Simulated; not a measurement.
`N[Si](N)([SiH3])Cl` + `B[SiH2]C` → `C[SiH2]B[SiH3]` + `N[SiH](N)Cl`  (formal exchange of groups at the Si–Si bond)

Computed with an electronic-structure code on PBE0-D4/def2-TZVP structures; ΔE is electronic, products minus reactants. CCSD(T)/CBS adds triple-zeta CCSD(T) − MP2 to the extrapolated MP2 energy (def2 sets, frozen cores). DFT in def2-TZVPP. B3LYP here is the variant with VWN-RPA as its local correlation; programs differ in this. Each species was taken in one conformer, which may not be the lowest.

Problem. Is it downhill or uphill in electronic energy at CCSD(T)/CBS, and by how much? (An estimate is asked.)

Solution. The calculation gave: Nearly level: ΔE = +0.3 kcal/mol.

Problem. What do these levels give: PBE-D4, PBE0-D4, B3LYP-D4, ωB97M-V, B2PLYP, PBE0, B3LYP, HF/def2-TZVPP, MP2/def2-TZVPP, SCS-MP2/def2-TZVPP, MP2/def2-QZVPP, CCSD/CBS(def2)? (Best estimate.)

Solution. The program gave: PBE-D4 1.0, PBE0-D4 0.8, B3LYP-D4 0.9, ωB97M-V 0.1, B2PLYP 0.3, PBE0 0.5, B3LYP 0.2, HF/def2-TZVPP -0.1, MP2/def2-TZVPP 0.4, SCS-MP2/def2-TZVPP 0.3, MP2/def2-QZVPP 0.5, CCSD/CBS(def2) 0.1 kcal/mol.

Largest T1 diagnostic among the species: 0.013.

Wall times of runs on species here (9 to 13 atoms): PBE-D4/def2-TZVPP single point (4 runs), 2.3 to 4.4 s each; CCSD(T)/def2-TZVPP single point (4 runs), 36 s to 4.6 min each. They ran on 2 to 4 threads of various Arm Neoverse processors (where recorded). Some hosts were shared with other jobs. The program was a development build.
